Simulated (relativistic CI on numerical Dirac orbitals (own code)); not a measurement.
## Energy levels of Fl⁹⁶⁺

These numbers are calculated, not measured: Dirac-Coulomb-Breit CI, separate exchange-only KLI orbitals for each configuration, a model potential for QED, unscaled Slater integrals (own radial code, finite nucleus).

CI space (outside the closed core [Ne]): 3s2 3p6, 3s2 3p5 3d, 3s 3p6 3d, 3s2 3p5 4s, 3s2 3p5 4p, 3s2 3p5 4d, 3s2 3p5 4f, 3s 3p6 4s, 3p6 3d2, 3p5 3d3, 3p5 3d2 4s, 3p5 3d2 4p, 3p5 3d2 4d, 3p5 3d2 4f. Double excitations out of closed p, d and f shells are left out; levels of such configurations are missing from the list, as are those of other unlisted configurations, and high levels can miss mixing partners.

```csv
No.,Configuration,Term,J,E (Ry),%,Landé g,Lifetime (s)
1,3s2 3p6,1S,0,0.000,100,,
2,3s2 3p5 3d,3P°,0,31.074,100,,
3,3s2 3p5 3d,3P°,1,32.689,58,1.065,2.16e-11
4,3s2 3p5 3d,3F°,3,32.723,54,1.032,1.12e-01
5,3s2 3p5 3d,3D°,2,33.398,53,1.033,1.31e-04
6,3s2 3p5 3d,3F°,4,73.903,100,1.217,1.04e-09
7,3s2 3p5 3d,1D°,2,74.729,47,1.178,9.71e-10
8,3s2 3p5 3d,3D°,3,76.087,71,1.205,9.30e-10
9,3s2 3p5 3d,1P°,1,79.822,60,1.035,9.91e-14
10,3s2 3p5 3d,3F°,2,270.643,74,0.726,3.11e-12
11,3s2 3p5 3d,3D°,1,275.827,49,0.804,4.66e-15
12,3s 3p6 3d,3D,1,302.272,100,0.468,2.78e-15
13,3s 3p6 3d,3D,2,303.300,63,1.065,2.74e-15
14,3s2 3p5 3d,3P°,2,313.208,47,1.258,3.06e-12
15,3s2 3p5 3d,3F°,3,313.794,44,1.075,3.07e-12
16,3s 3p6 3d,3D,3,344.331,100,1.298,2.76e-15
17,3s 3p6 3d,1D,2,346.375,63,1.032,2.77e-15
18,3s2 3p5 4s,3P°,2,432.430,100,1.467,9.91e-13
19,3s2 3p5 4s,1P°,1,433.019,67,1.129,3.02e-15
20,3s2 3p5 4p,3P,1,444.505,50,1.467,5.16e-15
21,3s2 3p5 4p,3D,2,444.676,50,1.132,5.16e-15
22,3s2 3p5 4p,3D,3,537.534,100,1.306,8.49e-15
23,3s2 3p5 4p,1P,1,537.537,56,1.303,8.50e-15
24,3s2 3p5 4p,3P,2,538.340,67,1.307,8.28e-15
25,3s2 3p5 4p,1S,0,541.230,65,,9.09e-15
26,3s2 3p5 4d,3P°,0,551.987,100,,2.47e-14
27,3s2 3p5 4d,3F°,3,552.581,53,1.038,2.47e-14
28,3s2 3p5 4d,3P°,1,552.590,56,1.058,5.39e-15
29,3s2 3p5 4d,3D°,2,553.126,54,1.042,2.44e-14
30,3s2 3p5 4d,3F°,4,569.521,100,1.226,3.76e-13
```

Energies count from the lowest computed level; ° marks odd parity; lifetimes are radiative, by E1, M1, E2, M2, E3 decay to levels of this space only; some are left blank where a channel outside the calculation adds to the decay or the decay crosses a small, uncertain gap.

The mean weight of the leading LS term, summed over parents, in these 30 levels is 70 %, and that of the leading jj configuration (from the same eigenvectors) 100 %, so jj coupling describes them better and the LS labels are nominal.

At this charge energies of transitions that change n are usually good to better than 1 %, and those within a shell (Δn = 0) to a few per cent.

LS names give the leading component of a level, which can be under half, so a name can repeat, a term be missing and a line seem to break the LS rules.

Timing: the calculation behind this took 2 s of wall time on one thread of Arm Neoverse N1. The host was shared with other jobs.
